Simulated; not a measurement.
`O[Si](F)([SiH3])[SiH3]` + HCl → `F[Si]([SiH3])([SiH3])Cl` + H₂O at 400 K and 1 bar (ligand exchange at the Si–O bond).

Gas-phase electronic energies from the program, PBE0-D4/def2-TZVP geometries. CBS: MP2 limit from def2 TZ/QZ plus the TZ coupled-cluster correction, frozen cores. This one scheme is used for every species. Each species was taken in one conformer, which may not be the lowest.

| species | CCSD(T)/CBS energy (Eh) | H − E (kJ/mol) | S (J/(mol·K)) |
| --- | --- | --- | --- |
| `O[Si](F)([SiH3])[SiH3]` | -1046.51512 | 221.0 | 451.7 |
| HCl | -460.38127 | 29.6 | 195.4 |
| `F[Si]([SiH3])([SiH3])Cl` | -1430.51902 | 187.2 | 452.8 |
| H₂O | -76.37941 | 69.8 | 198.6 |

H − E and S are ideal-gas, rigid-rotor, harmonic terms from PBE0-D4/def2-TZVP, for one conformer and one mirror image of each species. 1 Eh = 2625.50 kJ/mol, R = 8.31446 J/(mol·K).

By hand: ΔE, ΔH, ΔS and ΔG.

ΔE = (-1430.51902) + (-76.37941) − (-1046.51512) − (-460.38127) = -0.00204 Eh = -5.4 kJ/mol. Δ(H − E) = 187.2 + 69.8 − 221.0 − 29.6 = 6.4, so ΔH = 1.0 kJ/mol. ΔS = 452.8 + 198.6 − 451.7 − 195.4 = 4.3 J/(mol·K). ΔG = 1.0 − 400 × (4.3)/1000 = -0.7 kJ/mol.

By hand: the equilibrium constant, and the temperature at which ΔG would vanish if ΔH and ΔS stayed fixed.

log₁₀ K = −ΔG/(RT ln 10) = 0.1. ΔG = 0 at ΔH/ΔS = 233 K, though so small a ΔH makes that figure unsure.

TΔS isn't small against ΔH here. The sign of ΔG lies within the doubt. A doubt of 5 kJ/mol in ΔE shifts log₁₀ K by 0.7 here. Other conformers and mirror images would add mixing entropy, several J/(mol·K) or more a flexible species. These are equilibria of isolated gas molecules and say nothing of rates. Largest T1 diagnostic: 0.013 (customary marks: 0.02 for closed shells, 0.045 for open ones).

Wall-clock times of runs on species here (2 to 12 atoms): PBE0-D4/def2-TZVP relaxation (4 runs), 0.65 to 40 s each; PBE0-D4/def2-TZVP vibrational analysis (4 runs), 0.8 s to 2.3 min each. They ran on 2 to 4 threads of AMD EPYC 9R45 or Intel Xeon Platinum 8581C (where recorded). Some hosts were shared with other jobs. The program was a development build.
